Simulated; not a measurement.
Values are calculated unless marked as measured or tabulated.
Rn9+, 77 electrons, occupied as [Xe] 4f14 5d9.

Code: a radial shooting solver on a logarithmic mesh with Libxc functionals. Model: scalar-relativistic Kohn-Sham, PBEsol, spin-polarised, spherical densities, finite nucleus; open shells are filled with parallel spins first (spin-orbit coupling, left out, can overturn this in heavy ions); Fermi nuclear charge, rms radius 5.6915 fm.

Energy parts (eV):
| part | energy |
|---|---|
| total | -640026.62 |
| kinetic | 733363.63 |
| electron-nucleus | -1595559.57 |
| Hartree | 233302.13 |
| exchange-correlation | -11132.80 |

Orbitals (lengths in bohr, moments of r in powers of bohr; <r^-3> diverges for s and p1/2; r(90%) holds 90 % of the orbital's charge):
orbital  occ.  eigenvalue (eV)  r(90%)  <1/r>  <r^-3>      <r^2>
1s up       1        -98649.81  0.0277  109.2       -  0.0003155
1s down     1        -98649.81  0.0277  109.2       -  0.0003155
2s up       1        -18072.27  0.0986  25.69       -   0.004755
2s down     1        -18072.12  0.0986  25.69       -   0.004755
2p up       3        -15353.40  0.0948  22.18   35830   0.004120
2p down     3        -15353.27  0.0948  22.18   35830   0.004120
3s up       1        -4529.387   0.240  9.513       -    0.03049
3s down     1        -4529.313   0.240  9.513       -    0.03049
3p up       3        -3760.167   0.248  8.504    8465    0.03197
3p down     3        -3760.088   0.248  8.504    8465    0.03197
3d up       5        -3021.017   0.233  7.949   995.1    0.02652
3d down     5        -3020.896   0.233  7.949   995.1    0.02652
4s up       1        -1176.788   0.510  4.124       -     0.1435
4s down     1        -1176.637   0.510  4.124       -     0.1435
4p up       3        -924.6780   0.552  3.681    2143     0.1653
4p down     3        -924.5336   0.552  3.681    2143     0.1653
4d up       5        -647.1729   0.591  3.320   225.9     0.1829
4d down     5        -647.0042   0.591  3.320   225.9     0.1829
4f up       7        -344.6379   0.637  2.956   48.17     0.1952
4f down     7        -344.4418   0.636  2.957   48.19     0.1949
5s up       1        -327.0241    1.08  1.804       -     0.6515
5s down     1        -326.2501    1.08  1.806       -     0.6506
5p up       3        -252.2519    1.22  1.567   461.3     0.8245
5p down     3        -251.3641    1.22  1.568   462.4     0.8239
5d up       5        -167.8445    1.48  1.285   38.64      1.171
5d down     4        -166.9085    1.48  1.285   38.66      1.173

The highest occupied level is 5d down at -166.91 eV. The spin density at the nucleus is -10.142 e/bohr^3 (1s -0.301, 2s -2.030, 3s 0.000, 4s 1.846, 5s -9.657). Summed over all electrons, <r^2> = 23.19 bohr^2, which gives a Langevin (diamagnetic) susceptibility term of -18.4 x 10^-6 cm^3/mol. Spin moment in Bohr magnetons: 1. For comparison, the ionisation energy in NIST's Atomic Spectra Database is 174 eV (theoretical). In exact Kohn-Sham theory the highest level is minus the ionisation energy, but local and semilocal functionals leave it too shallow, through self-interaction and a potential that decays too fast; potentials with the right tail come closer. The electron density at the nucleus is 4.087e+06 e/bohr^3 (large components only).

The calculation behind this took 0.24 s on one thread (processor not recorded).
